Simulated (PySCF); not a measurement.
## Continuum solvent and chemical shifts

Molfile (atoms numbered from 1):
```
C5H10F2OSi
     RDKit          3D

 19 19  0  0  0  0  0  0  0  0999 V2000
    2.4435    0.7345   -1.2301 F   0  0  0  0  0  0  0  0  0  0  0  0
    2.2852    0.6154    0.1128 C   0  0  0  0  0  0  0  0  0  0  0  0
    3.1920   -0.3031    0.5333 F   0  0  0  0  0  0  0  0  0  0  0  0
    0.8842    0.1793    0.4499 C   0  0  2  0  0  0  0  0  0  0  0  0
    0.5693   -1.2377   -0.0607 C   0  0  0  0  0  0  0  0  0  0  0  0
   -0.6792   -1.7031    0.3696 O   0  0  0  0  0  0  0  0  0  0  0  0
   -1.7888   -1.1232   -0.2641 C   0  0  0  0  0  0  0  0  0  0  0  0
   -2.0375    0.3283    0.1546 C   0  0  0  0  0  0  0  0  0  0  0  0
   -0.4859    1.3515   -0.1532 Si  0  0  0  0  0  4  0  0  0  0  0  0
    2.5545    1.5830    0.5734 H   0  0  0  0  0  0  0  0  0  0  0  0
    0.8097    0.1549    1.5519 H   0  0  0  0  0  0  0  0  0  0  0  0
    0.6372   -1.2603   -1.1676 H   0  0  0  0  0  0  0  0  0  0  0  0
    1.3200   -1.9425    0.3256 H   0  0  0  0  0  0  0  0  0  0  0  0
   -2.6513   -1.7532    0.0034 H   0  0  0  0  0  0  0  0  0  0  0  0
   -1.6713   -1.1835   -1.3665 H   0  0  0  0  0  0  0  0  0  0  0  0
   -2.2883    0.3626    1.2281 H   0  0  0  0  0  0  0  0  0  0  0  0
   -2.9003    0.7392   -0.3944 H   0  0  0  0  0  0  0  0  0  0  0  0
   -0.4652    2.6466    0.5947 H   0  0  0  0  0  0  0  0  0  0  0  0
   -0.3228    1.6268   -1.6128 H   0  0  0  0  0  0  0  0  0  0  0  0
  1  2  1  0
  2  3  1  0
  2  4  1  0
  4  5  1  0
  5  6  1  0
  6  7  1  0
  7  8  1  0
  8  9  1  0
  9  4  1  0
  2 10  1  0
  4 11  1  1
  5 12  1  0
  5 13  1  0
  7 14  1  0
  7 15  1  0
  8 16  1  0
  8 17  1  0
  9 18  1  0
  9 19  1  0
M  END
```

GIAO PBE0/pcSseg-1 in PySCF on one PBE0-D3(BJ)/def2-SVP conformer, non-relativistic, equivalent nuclei averaged. Solvents enter as an IEF-PCM continuum (tetrahydrofuran with ε = 7.4, methanol with ε = 32.6) around the gas-phase geometry. Shifts are referred to CFCl3, TMS computed in the same medium.

Gas phase, δ in ppm: F3 -134.0, F1 -135.2, C2 119.7, C7 68.9, C5 66.4, C4 30.4, C8 9.4, Si9 -46.7, H10 5.79, H13 4.56, H14 4.24, H18 4.18, H19 4.15, H12 3.36. Dipole moment 2.37 D.

Task: How does each δ change in the continuum?

Result: 
| atoms | environment | Δδ, tetrahydrofuran | Δδ, methanol |
| --- | --- | --- | --- |
| F3 | fluorine of a CF2 group | -3.0 | -3.6 |
| F1 | fluorine of a CF2 group | -2.7 | -3.2 |
| C2 | sp3 CH bonded to 2 F | +1.6 | +1.9 |
| C7 | sp3 CH2 bonded to O | +0.9 | +1.1 |
| C5 | sp3 CH2 bonded to O | +0.5 | +0.6 |
| C4 | sp3 CH bonded to Si | +0.6 | +0.7 |
| C8 | sp3 CH2 bonded to Si | +0.6 | +0.7 |
| Si9 | silicon bonded to 2 C, 2 H, in a 6-membered ring | +0.6 | +0.7 |
| H10 | hydrogen on an sp3 CH bonded to 2 F | +0.21 | +0.26 |
| H13 | hydrogen on an sp3 CH2 bonded to O | -0.06 | -0.08 |
| H14 | hydrogen on an sp3 CH2 bonded to O | +0.03 | +0.03 |
| H18 | hydrogen on a silicon bonded to 2 C, in a 6-membered ring | -0.02 | -0.02 |
| H19 | hydrogen on a silicon bonded to 2 C, in a 6-membered ring | -0.12 | -0.15 |
| H12 | hydrogen on an sp3 CH2 bonded to O | +0.08 | +0.09 |

Changes are relative to the gas phase. The dipole moment becomes 2.84 D in tetrahydrofuran, 2.94 D in methanol.

Task: Which of the listed nuclei move most (in ppm), and what does the model miss? (N and O are left out, as their reference compounds move with the solvent too.)

Result: F3 (fluorine of a CF2 group, -3.6 ppm) in methanol. A continuum only polarises the solute; specific hydrogen bonds, the anisotropy of aromatic solvents and changes of geometry or conformer are outside it.

Time and hardware: 3 timed runs behind this (PBE0/pcSseg-1 NMR shielding; inputs of 19 atoms) needed 92 s to 1.7 min of wall time each, on one thread of Intel Xeon at 2.5 GHz. The hosts were shared with other jobs, which can slow a run.
